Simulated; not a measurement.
Reactions of C2H8AlFSi, SMILES `[CH3][AlH][SiH2]CF`.

Isolated molecules relaxed with PBE0-D4/def2-TZVP; ΔE leaves out vibrations. CCSD(T)/CBS is the MP2 limit (def2-TZVPP, def2-QZVPP) plus CCSD(T) − MP2 in def2-TZVPP, frozen cores. This one scheme is used for every species. DFT in def2-TZVPP. For Se outer-core shells are correlated without core-valence functions, which leaves a few kJ/mol of doubt a bond. Scalar relativity is left out up to krypton. Each species was taken in one conformer, which may not be the lowest. Close contacts that the SMILES don't draw, and that count in the energies: F···Al 2.06 Å in `[CH3][AlH][SiH2]CF`; F···B 1.84 Å in `B[SiH2][SiH2]CF`.

```json
{"reaction": "`[CH3][AlH][SiH2]CF` + `C[SiH2]C#N` → `[CH3][AlH][SiH2]C` + `N#C[SiH2]CF`", "CCSD(T)/CBS(def2) (kJ/mol)": "38"}
{"reaction": "`[CH3][AlH][SiH2]CF` + `B[SiH2]C(=N)O` → `B[SiH2][SiH2]CF` + `[CH3][AlH][C](=N)O`", "CCSD(T)/CBS(def2) (kJ/mol)": "-20"}
{"reaction": "`[CH3][AlH][SiH2]CF` + `O=CCO` → `O=CCOCF` + `[CH3][AlH][SiH3]`", "CCSD(T)/CBS(def2) (kJ/mol)": "50"}
{"reaction": "`[CH3][AlH][SiH2]CF` + `CC1CC1` → `[CH3][AlH][SiH2]C` + `FCC1CC1`", "CCSD(T)/CBS(def2) (kJ/mol)": "-9"}
{"reaction": "`[CH3][AlH][SiH2]CF` + `BSC` → `[CH3][AlH][S]C` + `B[SiH2]CF`", "CCSD(T)/CBS(def2) (kJ/mol)": "?"}
{"reaction": "`[CH3][AlH][SiH2]CF` + `[SiH3]CS` → `[CH3][AlH][SiH3]` + `FC[SiH2]CS`", "CCSD(T)/CBS(def2) (kJ/mol)": "18"}
{"reaction": "`[CH3][AlH][SiH2]CF` + `N=C[SeH]` → `[CH3][AlH][C](=N)[SeH]` + `FC[SiH3]`", "CCSD(T)/CBS(def2) (kJ/mol)": "?"}
{"reaction": "`[CH3][AlH][SiH2]CF` + `CCBS` → `CC[BH][AlH][CH3]` + `FC[SiH2]S`", "CCSD(T)/CBS(def2) (kJ/mol)": "?"}
{"reaction": "`[CH3][AlH][SiH2]CF` + `C[SiH2]N` → `[CH3][AlH][NH][SiH2]C` + `FC[SiH3]`", "CCSD(T)/CBS(def2) (kJ/mol)": "-85"}
{"reaction": "`[CH3][AlH][SiH2]CF` + `NBO[SiH3]` → `[CH3][AlH][O]BN` + `FC[SiH2][SiH3]`", "CCSD(T)/CBS(def2) (kJ/mol)": "-31"}
```

Q: Fill in the missing values. (Estimate.)

A: Computed: `[CH3][AlH][SiH2]CF` + `BSC` → `[CH3][AlH][S]C` + `B[SiH2]CF`: +42.6 kJ/mol; `[CH3][AlH][SiH2]CF` + `N=C[SeH]` → `[CH3][AlH][C](=N)[SeH]` + `FC[SiH3]`: +11.6 kJ/mol; `[CH3][AlH][SiH2]CF` + `CCBS` → `CC[BH][AlH][CH3]` + `FC[SiH2]S`: +104.9 kJ/mol.

Largest T1 diagnostic: 0.014, for `B[SiH2]C(=N)O`.

Wall times of runs on species here (6 to 15 atoms): PBE0-D4/def2-TZVPP single point (28 runs), 1.5 to 4.3 s each; MP2/def2-QZVPP single point (27 runs), 9 to 42 s each; PBE0-D4/def2-TZVP relaxation (28 runs), 11 s to 3.1 min each; PBE0-D4/def2-TZVP vibrational analysis (19 runs), 45 s to 4.3 min each. They ran on 2 to 4 threads of various AMD EPYC, Arm Neoverse and Intel Xeon processors (where recorded). Some hosts were shared, so the times are rough. The program was a development build.
